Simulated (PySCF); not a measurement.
Levels of Mt⁹⁰⁺ from EOM-EA-GCCSD

Reference: closed-shell Mt⁹¹⁺, [Ar]; one electron is added. Calculated with PySCF 2.14, two-component X2C-1e with screened spin-orbit coupling, an uncontracted even-tempered set (16 s from 15 bohr⁻², ratio 2.6; 15 p from 20 bohr⁻², ratio 2.6; 5 d from 20 bohr⁻², ratio 2.8; 3 f from 290 bohr⁻², ratio 2.8); frozen [Ne]; the 56 highest virtual spinors dropped; of the others 54 kept and the rest restored at second order. No Breit or QED terms. Binding energies in eV.

```csv
level,Koopmans
3d3/2,13885.1
3d5/2,13431.8
```

Question: How does correlation move these levels?

Answer: 3d3/2: second order 13886.8, EOM-CCSD 13886.6; 3d5/2: second order 13432.9, EOM-CCSD 13432.7.

For comparison, the ionisation energy of Mt⁹⁰⁺ is 13900 ± 300 eV (theoretical estimate listed by NIST; NIST Atomic Spectra Database, ionization energies).

Only part of the computed levels is shown.
